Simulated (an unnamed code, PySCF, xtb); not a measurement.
Gas-phase reaction 2 R1 → P1, each structure at its B3LYP-D3(BJ)/def2-TZVP stationary point, reached from a drawn start (curvature not checked).
P1, H6N2 (SMILES N.N) (charge 0, multiplicity 1):
```xyz
8

N     -1.56624     0.05464    -0.10141
H     -2.16363    -0.75096    -0.24755
H     -2.09249     0.87444    -0.38116
H     -0.77233    -0.03138    -0.72905
N      1.56625    -0.05464     0.10140
H      2.16364     0.75095     0.24757
H      2.09248    -0.87444     0.38117
H      0.77232     0.03138     0.72902
```
R1, NH3 (SMILES N) (charge 0, multiplicity 1):
| atom | x (Å) | y (Å) | z (Å) |
|---|---|---|---|
| N | 0.0000 | 0.0000 | 0.2791 |
| H | 0.0000 | 0.9428 | -0.0931 |
| H | 0.8165 | -0.4714 | -0.0931 |
| H | -0.8165 | -0.4714 | -0.0931 |

P less R. No zero-point or thermal terms. One arrangement of each flexible species, with no search for the lowest. No counterpoise correction.

Codes used: unnamed code (Gaussian orbitals); PySCF for the D3/D4 terms; xtb for the GFN methods. All values are computed, each at the level named.

Problem. One of these levels gives -13.9 kJ/mol for the reaction energy. Which one is it?
A. HF/aug-cc-pVQZ
B. GFN2-xTB
C. BLYP-D3(BJ)/def2-TZVPPD
D. CAM-B3LYP-D3(BJ)/def2-TZVPPD

Solution. D, CAM-B3LYP-D3(BJ)/def2-TZVPPD. The others give -8.4 (GFN2-xTB), -5.4 (HF/aug-cc-pVQZ), -12.5 (BLYP-D3(BJ)/def2-TZVPPD)

The unnamed code is an electronic-structure program.
